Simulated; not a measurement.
Reactions of CH₆AlNOSi (`N[Si]1([AlH2])CO1`).

Calculated with an electronic-structure code (gas phase, PBE0-D4/def2-TZVP geometries, no zero-point term in ΔE). CBS: MP2 limit from def2 TZ/QZ plus the TZ coupled-cluster correction, frozen cores. This one scheme is used for every species. Functionals use def2-TZVPP. Elements past krypton have def2 core potentials. For I outer-core shells are correlated without core-valence functions, which leaves a few kJ/mol of doubt a bond. One conformer a species, not always the lowest. Close contacts that the SMILES don't draw, and that count in the energies: S···Al 2.50 Å in `C[Si](O)([AlH2])S`.

```
                                                                     reaction  CCSD(T)/CBS(def2) (kcal/mol)
                                `N[Si]1([AlH2])CO1` → `C=[N][Al]([OH])[SiH3]`                             ?
`N[Si]1([AlH2])CO1` + `C[Si](O)(S)Cl` → `C[Si](O)([AlH2])S` + `N[Si]1(Cl)CO1`                           2.1
                         `N[Si]1([AlH2])CO1` + HI → `N[Si]1(I)CO1` + `[AlH3]`                         -20.7
  `N[Si]1([AlH2])CO1` + `F[Si](F)(F)F` → `N[Si]1(F)CO1` + `F[Si](F)(F)[AlH2]`                           2.6
```

Task: Fill in the missing values. (An estimate is asked.)

Result: Computed: `N[Si]1([AlH2])CO1` → `C=[N][Al]([OH])[SiH3]`: -33.3 kcal/mol.

Largest T1 diagnostic: 0.014, for `C=[N][Al]([OH])[SiH3]`.

Wall-clock times of runs on species here (2 to 12 atoms): PBE0-D4/def2-TZVPP single point (11 runs), 0.35 to 4.8 s each; PBE0-D4/def2-TZVP vibrational analysis (7 runs), 3.6 s to 3.7 min each. They ran on 2 to 4 threads of various Arm Neoverse and Intel Xeon processors (where recorded). Some hosts were shared, and the program was a development build.
